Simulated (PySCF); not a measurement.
Order these species by their calculated properties.

Each SMILES stands for a single optimised conformer of the isolated species, non-relativistic unless stated; the electronic structure was computed with PySCF and density fitting.

Dipoles, sizes and rotational constants follow the conformer. The torsions of the flexible species, by atom-mapped SMILES:
- `[CH3:1][O:2][c:3]1[p:4][cH:5][cH:6][p:7][c:8]1[C:9]#[N:10]`: C1–O2–C3–P4 0°
- `[CH2:1]=[C:2]([Cl:3])[SiH2:4][O:5][CH2:6][SiH:7]([CH3:8])[CH3:9]`: C1–C2–Si4–O5 0°, C2–Si4–O5–C6 180°, Si4–O5–C6–Si7 180°, O5–C6–Si7–C8 60°
- `[CH3:1][S:2][Si@@H:3]1[CH2:4][CH2:5][C@H:6]1[F:7]`: C1–S2–Si3–C4 -87°
- `[CH3:1][c:2]1[o:3][c:4]([C:5](=[O:6])[Cl:7])[cH:8][c:9]1[SiH3:10]`: O3–C4–C5–O6 -179°
- `[cH:1]1[cH:2][cH:3][c:4]([CH:5]2[CH2:6][CH2:7]2)[o+:8][cH:9]1`: C3–C4–C5–C6 146°
- `[O:1]=[C:2]([Cl:3])[c:4]1[cH:5][cH:6][cH:7][c:8]([F:9])[c:10]1[F:11]`: O1–C2–C4–C5 0°
- `[CH2:1]=[CH:2][SiH2:3][n:4]1[cH:5][cH:6][c:7]([F:8])[cH:9]1`: C1–C2–Si3–N4 -143°, C2–Si3–N4–C5 -146°
- `[CH3:1][CH2:2][PH:3][c:4]1[cH:5][cH:6][cH:7][c:8]([F:9])[cH:10]1`: C1–C2–P3–C4 -52°, C2–P3–C4–C5 -72°
- `[F:1][CH:2]1[CH:3]=[CH:4][P:5]([CH:6]2[CH2:7][CH2:8]2)[CH:9]=[CH:10]1`: C4–P5–C6–C7 -97°

The conformers of `C[C@@H]1CC[Si@@](Cl)(O[SiH3])C1` aren't listed.

Task: Rank by smallest rotational constant, highest first (GFN2-xTB).
A. `COc1pccpc1C#N`
B. `C=C(Cl)[SiH2]OC[SiH](C)C`
C. `c1ccc(C2CC2)[o+]c1`
D. `CC1=C([SiH3])C=C(C(=O)Cl)O1`
E. `CS[Si@@H]1CC[C@H]1F`

Result: C (1.002 GHz), E (0.869 GHz), A (0.583 GHz), D (0.424 GHz), B (0.374 GHz).

Task: Give the two extremes of that set in cm⁻¹.

Result: `C=C(Cl)[SiH2]OC[SiH](C)C`: 0.0125 cm⁻¹; `c1ccc(C2CC2)[o+]c1`: 0.0334 cm⁻¹.

Task: Rank by dipole moment, highest first (PBE0/pcSseg-1 at GFN2-xTB geometries).
A. `CCPc1cccc(F)c1`
B. `C=C[SiH2]N1C=CC(F)=C1`
C. `C=C(Cl)[SiH2]OC[SiH](C)C`
D. `c1(c(F)c(F)ccc1)C(=O)Cl`
E. `COC1=PC=CP=C1C#N`
F. `CS[Si@@H]1CC[C@H]1F`

Result: E (5.16 D), D (3.70 D), B (3.41 D), F (2.72 D), C (2.25 D), A (1.84 D).

Task: Rank by HOMO energy, lowest first (PBE0/pcSseg-1 at GFN2-xTB geometries).
A. `O=C(Cl)c1cccc(F)c1F`
B. `C1C[C@@H](F)[Si@@H]1SC`
C. `C=C[SiH2]N1C=CC(F)=C1`
D. `FC1C=CP(C2CC2)C=C1`
E. `COc1pccpc1C#N`

Result: A (-7.99 eV), E (-7.36 eV), B (-6.97 eV), D (-6.67 eV), C (-6.29 eV).

Task: By how much do the two ends of that ranking differ?

Result: By 1.70 eV, between `C=C[SiH2]n1ccc(F)c1` and `O=C(Cl)c1cccc(F)c1F`.

Task: Rank by HOMO–LUMO gap, lowest first (PBE0/pcSseg-1 at GFN2-xTB geometries).
A. `C1CC1c1cccc[o+]1`
B. `C=C(Cl)[SiH2]OC[SiH](C)C`
C. `o1c(c([SiH3])cc1C(=O)Cl)C`
D. `C[C@@H]1CC[Si@@](Cl)(O[SiH3])C1`
E. `CCPc1cccc(F)c1`
F. `C(c1pccpc1OC)#N`
G. `C=C[SiH2]n1ccc(F)c1`

Result: F (4.38 eV), A (4.96 eV), C (5.28 eV), G (5.40 eV), E (6.00 eV), B (7.03 eV), D (7.96 eV).

Task: Give the two extremes of that set in kcal/mol.

Result: `COc1pccpc1C#N`: 101 kcal/mol; `C[C@@H]1CC[Si@@](Cl)(O[SiH3])C1`: 184 kcal/mol.

Run times: 10 timed runs behind this (PBE0/pcSseg-1 NMR shielding; inputs of 14 to 22 atoms) took 28 s to 2.3 min of wall time each (median 78 s), on one thread of various Arm Neoverse and Intel Xeon processors (where recorded). Some hosts were shared, so the times are rough.
